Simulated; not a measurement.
Method: PBE0/cc-pVTZ // B3LYP-D3(BJ)/def2-TZVP.

Input:
```yaml
crystal:
  periodic: [false, false, false]
  atoms:
    - { symbol: C, position_ang: [-0.41901, -0.036158, -0.016728] }
    - { symbol: N, position_ang: [0.931954, -0.117134, -0.169659] }
    - { symbol: H, position_ang: [-0.758756, 0.995762, -0.239907] }
    - { symbol: H, position_ang: [-0.924062, -0.73053, -0.71237] }
    - { symbol: H, position_ang: [-0.694374, -0.31431, 1.021034] }
    - { symbol: H, position_ang: [1.864247, 0.20237, 0.117631] }
basis:
  gaussian: { orbitals: cc-pVTZ }
hamiltonian:
  xc: pbe0
total_charge: 1
magnetization:
  spin_polarized: true
  initial_magnetization: 2
```

Output:

```
WARN dft: RAYON_NUM_THREADS=2 ignored (pool sized by the plan → 2); use --threads N
Functional definition: PBE0
591 factors; their error is unknown
mean field evaluation 1: about -2571.5494 eV, gradient 4.0e1 eV
mean field evaluation 2: about -2572.0223 eV, gradient 3.8e1 eV
mean field evaluation 4: about -2578.4486 eV, gradient 2.8e0 eV
mean field evaluation 8: about -2578.4777 eV, gradient 2.1e-2 eV
mean field -2578.47769575 eV, -94.7573075639 hartree, gradient 2.8e-5 eV, S^2 2.010935; 0 other end points of the search recorded, 0 dependent functions left out
reference -2578.47771508 eV, -94.7573082744 hartree; 9, 7 occupied and 107, 109 virtual orbitals, 591 factors
Total energy: -2578.47771508 eV, -94.7573082744 hartree
```
